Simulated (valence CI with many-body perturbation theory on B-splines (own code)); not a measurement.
E1 transitions of Rf LXXII

Method: configuration interaction combined with many-body perturbation theory (CI+MBPT): five valence electrons over a frozen Dirac-Fock core [Ar] 3d10, radial functions for each j: 9 s, 9 p, 8 d, 6 f, 3 g, 1 h, with the one-electron correlation potential Σ1 (screened to all orders), the two-electron term Σ2, the three-electron term Σ3, Breit, model QED; selected single and double excitations, second order for the rest (own B-spline code, finite nucleus).

The last digits are not significant, and no measured levels were compared; by estimate large intervals hold to a few tenths of a per cent, small ones and those within an open d or f shell to about a per cent. Among the levels kept, up to 550 cm⁻¹ of a level comes from second order outside the variational space, and about a tenth of that is noise between levels of different J, which matters for small intervals.

Lines 201 to 224 of 224 in falling wavelength, among levels below 96.466 Ry, chosen from the strongest by gf and those to the six lowest levels. Wavelengths and rates use the calculated energies. Electric multipoles are in the length gauge, E1 and E2 with the static RPA response of the core. Weak lines are less certain than strong ones. Lines between different terms over intervals too small for the method are left out, as are lines whose strength nearly cancels. The highest levels of a list are the least certain.

Levels are named by their leading jj configuration (3d3/2^4 stands for four electrons in 3d with j = 3/2), which in mixed levels can hold well under half, so a name can repeat and another be missing. Letters in brackets count levels of one name in rising energy.

```
λ vac (nm)                               Upper                       Lower   A (s⁻¹)  S (a.u.) with core polarisation  S without
     1.363  (4s^2 4p1/2 4p3/2 4f5/2) J=5/2 [c]  (4s^2 4p1/2^2 4d5/2) J=5/2  1.33e+13                         9.95e-02   1.04e-01
     1.360  (4s^2 4p1/2 4p3/2 4f5/2) J=3/2 [b]  (4s^2 4p1/2^2 4d5/2) J=5/2  1.02e+13                         5.09e-02   5.32e-02
     1.359          (4s^2 4p1/2 4d3/2^2) J=3/2  (4s^2 4p1/2^2 4d3/2) J=3/2  3.72e+13                         1.84e-01   1.93e-01
     1.348  (4s 4p1/2^2 4p3/2 4d5/2) J=5/2 [a]  (4s^2 4p1/2^2 4d3/2) J=3/2  3.16e+06                         2.29e-08   2.50e-08
     1.333  (4s 4p1/2^2 4p3/2 4d5/2) J=3/2 [a]  (4s^2 4p1/2^2 4d3/2) J=3/2  1.11e+12                         5.18e-03   5.42e-03
     1.309      (4s 4p1/2^2 4p3/2 4d5/2) J=1/2  (4s^2 4p1/2^2 4d3/2) J=3/2  4.48e+10                         9.91e-05   1.03e-04
     1.304  (4s 4p1/2^2 4p3/2 4d5/2) J=3/2 [b]  (4s^2 4p1/2^2 4d3/2) J=3/2  5.18e+09                         2.27e-05   2.37e-05
     1.299  (4s 4p1/2^2 4p3/2 4d5/2) J=5/2 [b]  (4s^2 4p1/2^2 4d3/2) J=3/2  5.09e+09                         3.30e-05   3.46e-05
     1.289                (4s^2 4p3/2^3) J=3/2  (4s^2 4p1/2^2 4d3/2) J=3/2  5.33e+08                         2.25e-06   2.36e-06
     1.243  (4s^2 4p1/2 4p3/2 4d5/2) J=3/2 [a]  (4s^2 4p1/2^2 4p3/2) J=3/2  2.20e+10                         8.34e-05   8.70e-05
     1.242      (4s^2 4p1/2 4d3/2 4d5/2) J=5/2  (4s^2 4p1/2^2 4d3/2) J=3/2  1.77e+09                         1.01e-05   1.06e-05
     1.239  (4s^2 4p1/2 4p3/2 4d5/2) J=5/2 [a]  (4s^2 4p1/2^2 4p3/2) J=3/2  3.90e+10                         2.19e-04   2.30e-04
     1.236  (4s^2 4p1/2 4d3/2 4d5/2) J=3/2 [a]  (4s^2 4p1/2^2 4d3/2) J=3/2  3.32e+10                         1.24e-04   1.30e-04
     1.233      (4s^2 4p1/2 4d3/2 4d5/2) J=1/2  (4s^2 4p1/2^2 4d3/2) J=3/2  3.08e+07                         5.70e-08   6.03e-08
     1.221  (4s^2 4p1/2 4p3/2 4d5/2) J=5/2 [b]  (4s^2 4p1/2^2 4p3/2) J=3/2  1.03e+10                         5.56e-05   5.85e-05
     1.214  (4s^2 4p1/2 4p3/2 4f5/2) J=5/2 [a]  (4s^2 4p1/2^2 4d3/2) J=3/2  6.90e+08                         3.65e-06   3.85e-06
     1.212  (4s^2 4p1/2 4p3/2 4d5/2) J=3/2 [b]  (4s^2 4p1/2^2 4p3/2) J=3/2  7.01e+10                         2.47e-04   2.58e-04
     1.210  (4s^2 4p1/2 4p3/2 4f5/2) J=3/2 [a]  (4s^2 4p1/2^2 4d3/2) J=3/2  3.14e+09                         1.10e-05   1.15e-05
     1.210      (4s^2 4p1/2 4p3/2 4d5/2) J=1/2  (4s^2 4p1/2^2 4p3/2) J=3/2  8.27e+10                         1.45e-04   1.50e-04
     1.209  (4s^2 4p1/2 4p3/2 4f5/2) J=5/2 [b]  (4s^2 4p1/2^2 4d3/2) J=3/2  8.48e+09                         4.44e-05   4.64e-05
     1.197  (4s^2 4p1/2 4d3/2 4d5/2) J=3/2 [b]  (4s^2 4p1/2^2 4d3/2) J=3/2  5.63e+09                         1.90e-05   2.00e-05
     1.193  (4s^2 4p1/2 4p3/2 4f5/2) J=5/2 [c]  (4s^2 4p1/2^2 4d3/2) J=3/2  2.82e+09                         1.42e-05   1.48e-05
     1.190  (4s^2 4p1/2 4p3/2 4f5/2) J=3/2 [b]  (4s^2 4p1/2^2 4d3/2) J=3/2  4.97e+09                         1.65e-05   1.72e-05
     1.190      (4s^2 4p1/2 4p3/2 4f5/2) J=1/2  (4s^2 4p1/2^2 4d3/2) J=3/2  1.66e+10                         2.76e-05   2.90e-05
```

Timing: the run behind this took 4.1 min on one thread of Arm Neoverse V1. The host was shared with other jobs, which can slow a run.
